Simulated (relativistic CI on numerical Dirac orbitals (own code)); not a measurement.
Inner-shell lines of Rn LXXV

Calculated at this level of theory: Dirac-Coulomb-Breit CI, orbitals from a KLI potential per configuration, a model potential for QED, valence Slater integrals scaled by 0.85 (own radial code, finite nucleus).

CI space (outside the closed core 1s2 2p6): 2s2.3s2, 2s.3s2.3p, 2s.3s2.4p, 2s2.3s.3p, 2s.3s.3p2, 2s.3s.3p.4p. Levels of other configurations are missing.

The table holds the strongest lines. The upper levels have an inner-shell vacancy. Auger decay, open to those above the ionisation limit, is not computed, and radiative decays to configurations outside the model are missing too. Absolute energies can be off by a few tenths of a per cent, and at this charge the scaling can make term splittings too narrow, so close lines can change order. LS names give the leading component, which can be well under half, for lower levels too. Brackets number the levels in order of energy.

| λ (Å) | Upper | Lower | A (s⁻¹) | gA (s⁻¹) |
| --- | --- | --- | --- | --- |
| 0.839386 | 2s.3s.3p2 5P_2 [12] | 2s2.3s.3p 3P°_2 [4] | 3.50e+14 | 1.75e+15 |
| 0.839355 | 2s.3s.3p2 3D_2 [15] | 2s2.3s.3p 1P°_1 [5] | 2.02e+14 | 1.01e+15 |
| 0.838837 | 2s.3s.3p2 5P_1 [8] | 2s2.3s.3p 3P°_1 [3] | 7.84e+14 | 2.35e+15 |
| 0.838301 | 2s.3s.3p2 3D_1 [17] | 2s2.3s.3p 1P°_1 [5] | 6.84e+14 | 2.05e+15 |
| 0.838217 | 2s.3s.3p2 3D_3 [13] | 2s2.3s.3p 3P°_2 [4] | 7.94e+14 | 5.56e+15 |
| 0.838177 | 2s.3s.3p2 3P_1 [14] | 2s2.3s.3p 3P°_2 [4] | 6.66e+14 | 2.00e+15 |
| 0.838111 | 2s.3s2.3p 3P°_1 [6] | 2s2.3s2 1S_0 [1] | 8.17e+14 | 2.45e+15 |
| 0.837835 | 2s.3s.3p2 5P_1 [8] | 2s2.3s.3p 3P°_0 [2] | 4.05e+14 | 1.21e+15 |
| 0.837283 | 2s.3s.3p2 1D_2 [19] | 2s2.3s.3p 1P°_1 [5] | 5.82e+14 | 2.91e+15 |
| 0.837062 | 2s.3s.3p2 3D_2 [15] | 2s2.3s.3p 3P°_2 [4] | 3.63e+14 | 1.82e+15 |
| 0.83665 | 2s.3s.3p2 3P_0 [9] | 2s2.3s.3p 3P°_1 [3] | 1.23e+15 | 1.23e+15 |
| 0.7973 | 2s.3s.3p2 5P_3 [20] | 2s2.3s.3p 3P°_2 [4] | 2.60e+14 | 1.82e+15 |
| 0.797078 | 2s.3s.3p2 3P_1 [14] | 2s2.3s.3p 3P°_0 [2] | 7.15e+14 | 2.15e+15 |
| 0.796974 | 2s.3s.3p2 3D_2 [15] | 2s2.3s.3p 3P°_1 [3] | 8.64e+14 | 4.32e+15 |
| 0.796386 | 2s.3s.3p2 1P_1 [23] | 2s2.3s.3p 1P°_1 [5] | 1.21e+15 | 3.64e+15 |
| 0.796299 | 2s.3s2.3p 1P°_1 [11] | 2s2.3s2 1S_0 [1] | 9.38e+14 | 2.82e+15 |
| 0.796083 | 2s.3s.3p2 3P_2 [21] | 2s2.3s.3p 3P°_2 [4] | 1.23e+15 | 6.15e+15 |
| 0.796081 | 2s.3s.3p2 3P_0 [16] | 2s2.3s.3p 3P°_1 [3] | 9.01e+14 | 9.01e+14 |
| 0.796024 | 2s.3s.3p2 3D_1 [17] | 2s2.3s.3p 3P°_1 [3] | 6.84e+14 | 2.05e+15 |
| 0.79566 | 2s.3s.3p2 3P_2 [24] | 2s2.3s.3p 1P°_1 [5] | 2.20e+14 | 1.10e+15 |
| 0.794941 | 2s.3s.3p2 3S_1 [22] | 2s2.3s.3p 3P°_2 [4] | 5.94e+14 | 1.78e+15 |
| 0.640544 | 2s.3s.3p.4p 3D_2 [30] | 2s2.3s.3p 3P°_1 [3] | 3.00e+14 | 1.50e+15 |
| 0.639866 | 2s.3s.3p.4p 3D_3 [45] | 2s2.3s.3p 3P°_2 [4] | 3.07e+14 | 2.15e+15 |
| 0.639322 | 2s.3s2.4p 3P°_1 [26] | 2s2.3s2 1S_0 [1] | 3.25e+14 | 9.74e+14 |
| 0.639108 | 2s.3s.3p.4p 3D_2 [51] | 2s2.3s.3p 1P°_1 [5] | 2.56e+14 | 1.28e+15 |
| 0.630073 | 2s.3s.3p.4p 3D_2 [39] | 2s2.3s.3p 3P°_1 [3] | 2.34e+14 | 1.17e+15 |
| 0.630027 | 2s.3s.3p.4p 3D_1 [40] | 2s2.3s.3p 3P°_1 [3] | 3.58e+14 | 1.07e+15 |
| 0.629931 | 2s.3s.3p.4p 3D_1 [37] | 2s2.3s.3p 3P°_0 [2] | 3.69e+14 | 1.11e+15 |
| 0.629803 | 2s.3s.3p.4p 3P_2 [53] | 2s2.3s.3p 3P°_2 [4] | 2.12e+14 | 1.06e+15 |
| 0.629663 | 2s.3s.3p.4p 3D_3 [54] | 2s2.3s.3p 3P°_2 [4] | 2.50e+14 | 1.75e+15 |
| 0.629604 | 2s.3s.3p.4p 3D_2 [60] | 2s2.3s.3p 1P°_1 [5] | 2.05e+14 | 1.02e+15 |
| 0.629548 | 2s.3s.3p.4p 3P_1 [55] | 2s2.3s.3p 3P°_2 [4] | 3.93e+14 | 1.18e+15 |
| 0.629143 | 2s.3s2.4p 1P°_1 [35] | 2s2.3s2 1S_0 [1] | 4.31e+14 | 1.29e+15 |
| 0.629074 | 2s.3s.3p.4p 1P_1 [63] | 2s2.3s.3p 1P°_1 [5] | 3.15e+14 | 9.44e+14 |
| 0.628968 | 2s.3s.3p.4p 3D_2 [43] | 2s2.3s.3p 3P°_1 [3] | 1.78e+14 | 8.92e+14 |

Time and hardware: the run behind this took 0.23 s of wall time on one thread (processor not recorded).
